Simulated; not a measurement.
All-electron atom: Cd in [Kr] 4d10 5s2 (the NIST ground configuration). Method: Dirac Kohn-Sham, revPBE, spin-unpolarised, spherical densities, finite nucleus; Fermi nuclear charge, rms radius 4.6087 fm; computed with a radial shooting solver on a logarithmic mesh with Libxc functionals.

Normalised radial functions P(r) = r R(r) (large component), r in bohr:

```
   r/bohr * 4p3/2, o 4d3/2, + 5s1/2 (the largest magnitude, 1.16, reaches the edge; | marks zero, & curves that meet)
 0.001049                             &
 0.001211                             &
 0.001398                             &
 0.001615                             &
  0.00188                             &+
 0.002171                             &+
 0.002508                             &+
 0.002896                             &+
 0.003345                             &+
 0.003863                             &+
 0.004461                             &+
 0.005193                             &+
 0.005998                             &+
 0.006927                             o&
 0.007999                             o&
 0.009238                             o*+
  0.01067                             o*+
  0.01232                             o*+
  0.01434                             o &
  0.01657                             o &
  0.01913                             o +*
   0.0221                             o+  *
  0.02552                             o+  *
  0.02947                             o+   *
  0.03403                             +o    *
  0.03962                             +o     *
  0.04576                            +|o      *
  0.05285                            +| o      *
  0.06103                           + | o       *
  0.07048                          +  |  o      *
   0.0814                          +  |   o    *
  0.09401                          +  |    o  *
   0.1094                           + |    * o
   0.1264                           + | *     o
    0.146                           * +        o
   0.1686                       *     |+        o
   0.1947                   *         |  +       o
   0.2248                *            |   +      o
   0.2597              *              |   +     o
   0.3023               *             |   +   o
   0.3491                   *         |  + o
   0.4032                         *   +o
   0.4656                         o + |   *
   0.5377                    o   +    |           *
    0.621               o       +     |                   *
   0.7172           o          +      |                        *
   0.8349        o               +    |                          *
   0.9643       o                  +  |                         *
    1.114        o                    |+                     *
    1.286         o                   |    +            *
    1.485            o                |        +   *
    1.715               o             |        *  +
    1.981                  o          |    *        +
    2.306                     o       |  *           +
    2.663                       o     |*             +
    3.076                         o   |*           +
    3.552                           o *          +
    4.103                            o*        +
    4.738                            o*     +
    5.472                             &   +
     6.37                             &  +
    7.357                             & +
    8.496                             &+
    9.812                             &
```

4p3/2: eigenvalue -65.098 eV, 2 radial nodes at r = 0.138, 0.434 bohr, <r> = 0.970 bohr, 90 % of the charge inside 1.43 bohr. 4d3/2: eigenvalue -12.109 eV, 1 radial node at r = 0.413 bohr, <r> = 1.28 bohr, 90 % of the charge inside 2.04 bohr. 5s1/2: eigenvalue -5.562 eV, 4 radial nodes at r = 0.0381, 0.152, 0.413, 1.07 bohr, <r> = 2.91 bohr, 90 % of the charge inside 4.43 bohr.

Run time: the calculation behind this took 0.13 s on one thread (processor not recorded).
